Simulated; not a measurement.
Species: Th. Configuration: [Rn] 6d1 7s2 7d1 (not the ground configuration).

Method: scalar-relativistic Kohn-Sham, r2SCAN, spin-polarised, spherical densities, finite nucleus; open shells are filled with parallel spins first (spin-orbit coupling, left out, can overturn this in heavy ions); meta-GGA in the generalised Kohn-Sham scheme; Fermi nuclear charge, rms radius 5.7848 fm; computed with a radial shooting solver on a logarithmic mesh with Libxc functionals.

Energy parts (hartree):
| part | energy |
|---|---|
| total | -26436.4421 |
| kinetic | 30783.4564 |
| electron-nucleus | -66622.5070 |
| Hartree | 9856.1931 |
| exchange-correlation | -453.5845 |

Orbitals (lengths in bohr, moments of r in powers of bohr; r(90%) holds 90 % of the orbital's charge):
orbital  occ.  eigenvalue (hartree)      <r>  r(90%)       <r^4>   <1/r>
1s up       1             -4043.953  0.01410  0.0261   2.204e-07   117.9
1s down     1             -4043.953  0.01410  0.0261   2.204e-07   117.9
2s up       1             -751.3794  0.05922  0.0924  0.00003049   27.80
2s down     1             -751.3784  0.05922  0.0924  0.00003049   27.80
2p up       3             -629.1117  0.05487  0.0897  0.00002718   23.49
2p down     3             -629.1109  0.05487  0.0897  0.00002718   23.49
3s up       1             -188.9928   0.1526   0.224    0.001075   10.28
3s down     1             -188.9926   0.1526   0.224    0.001075   10.28
3p up       3             -154.7226   0.1564   0.234    0.001264   9.053
3p down     3             -154.7224   0.1564   0.234    0.001264   9.053
3d up       5             -123.8232   0.1423   0.220   0.0009766   8.411
3d down     5             -123.8226   0.1423   0.220   0.0009766   8.411
4s up       1             -47.96837   0.3317   0.474     0.02202   4.468
4s down     1             -47.96779   0.3317   0.474     0.02202   4.468
4p up       3             -36.72012   0.3561   0.514     0.03026   3.958
4p down     3             -36.71967   0.3561   0.514     0.03026   3.957
4d up       5             -24.96727   0.3705   0.548     0.03857   3.571
4d down     5             -24.96665   0.3705   0.548     0.03857   3.571
4f up       7             -12.40544   0.3704   0.576     0.04698   3.219
4f down     7             -12.40468   0.3704   0.576     0.04697   3.219
5s up       1             -10.74561   0.6992   0.987      0.4188   1.985
5s down     1             -10.74296   0.6993   0.987      0.4190   1.985
5p up       3              -7.32321   0.7854    1.12      0.6856   1.721
5p down     3              -7.32085   0.7855    1.12      0.6864   1.721
5d up       5              -3.58502   0.9288    1.35       1.464   1.420
5d down     5              -3.58328   0.9289    1.35       1.463   1.420
6s up       1              -1.90278    1.544    2.19       10.14  0.8514
6s down     1              -1.89672    1.536    2.18       9.905  0.8560
6p up       3              -1.06236    1.873    2.69       22.98  0.6887
6p down     3              -1.04379    1.858    2.67       22.36  0.6959
6d up       1              -0.26171    2.854    4.30       147.7  0.4484
6d down     0              -0.23025    2.889    4.40       159.6  0.4459
7s up       1              -0.28153    3.742    5.36       360.8  0.3391
7s down     1              -0.26586    3.842    5.50       394.9  0.3267
7d up       1              -0.02586    11.24    16.4       30220  0.1073

The highest occupied level is 7d up at -0.704 eV. The configuration is held as typed, so some empty levels lie below it. The density falls to 0.001 e/bohr^3 at r = 5.20 bohr. The spin density at the nucleus is 5.43 e/bohr^3 (1s 0.14, 2s -0.60, 3s 0.05, 4s 0.79, 5s -0.25, 6s -14.46, 7s 19.77). Spin moment in Bohr magnetons: 2. Summed over all electrons, <r^2> = 232.8 bohr^2, which gives a Langevin (diamagnetic) susceptibility term of -184 x 10^-6 cm^3/mol. The electron density at the nucleus is 5.726e+06 e/bohr^3 (large components only).

The calculation behind this took 0.29 s of wall time on one thread (processor not recorded).
